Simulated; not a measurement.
Reactions of `B[SiH](F)CC`.

Computed with an electronic-structure code on PBE0-D4/def2-TZVP structures; ΔE is electronic, products minus reactants. CCSD(T)/CBS is the MP2 limit (def2-TZVPP, def2-QZVPP) plus CCSD(T) − MP2 in def2-TZVPP, frozen cores. This one scheme is used for every species. Double bonds are as drawn, so ΔE can hold a change between cis and trans. DFT in def2-TZVPP. B3LYP here is the variant with VWN-RPA as its local correlation; programs differ in this. For Br outer-core shells are correlated without core-valence functions, which leaves a few kJ/mol of doubt a bond. Scalar relativity is left out up to krypton. Each species was taken in one conformer, which may not be the lowest. Close contacts that the SMILES don't draw, and that count in the energies: Br···B 2.66 Å in `B[SiH](F)Br`.

```csv
reaction,B3LYP-D4 (kcal/mol),MP2/CBS(def2) (kcal/mol),CCSD/CBS(def2) (kcal/mol)
`B[SiH](F)CC` + `N=C(O)Cl` → `BOC(=N)Cl` + `CC[SiH2]F`,-31.1,-32.0,-30.8
`B[SiH](F)CC` + H₂O → `CC[SiH](O)F` + BH₃,-32.6,-33.9,-32.5
`B[SiH](F)CC` + H₂ → `B[SiH2]F` + `CC`,-6.1,-4.1,-6.6
`B[SiH](F)CC` + `[AlH2][BH]Cl` → `B[SiH](F)BCl` + `C[CH2][AlH2]`,-0.8,-0.2,0.5
`B[SiH](F)CC` + `CCC(C)Br` → `B[SiH](F)Br` + `CCC(C)CC`,-23.0,-24.6,-23.0
`B[SiH](F)CC` + `OCF` → `CCOCF` + `B[SiH2]F`,14.6,17.2,15.6
`B[SiH](F)CC` → `BF` + `CC[SiH]`,46.1,51.3,48.2
`B[SiH](F)CC` + `C/C=C/C` → `B[SiH2]F` + `C/C=C(/C)CC`,7.7,6.7,7.6
`B[SiH](F)CC` + `C[B](F)[AlH2]` → `BB(C)F` + `CC[SiH](F)[AlH2]`,-8.1,-7.8,-7.7
`B[SiH](F)CC` + `O[SiH](F)[SiH3]` → `B[SiH](O)F` + `CC[SiH](F)[SiH3]`,0.2,0.0,0.2
```

Give the CCSD(T)/CBS values in the same order. (An estimate is asked.)

Computed: -30.9, -32.1, -5.3, 0.2, -23.6, 15.8, 48.3, 7.2, -7.5, 0.2 kcal/mol.

Largest T1 diagnostic: 0.014, for `BOC(=N)Cl`.

Wall times of runs on species here (2 to 20 atoms): PBE0-D4/def2-TZVPP single point (28 runs), 0.05 to 6 s each on 2 to 4 threads, plus one NVIDIA H100 GPU for 3 of the runs; PBE0-D4/def2-TZVP vibrational analysis (24 runs), 0.15 s to 5 min each on 2 to 4 threads, plus one NVIDIA H100 GPU for 2 of the runs. They ran on various AMD EPYC, Arm Neoverse and Intel Xeon processors (where recorded). Some hosts and some GPUs were shared, so the times are rough. The program was a development build.
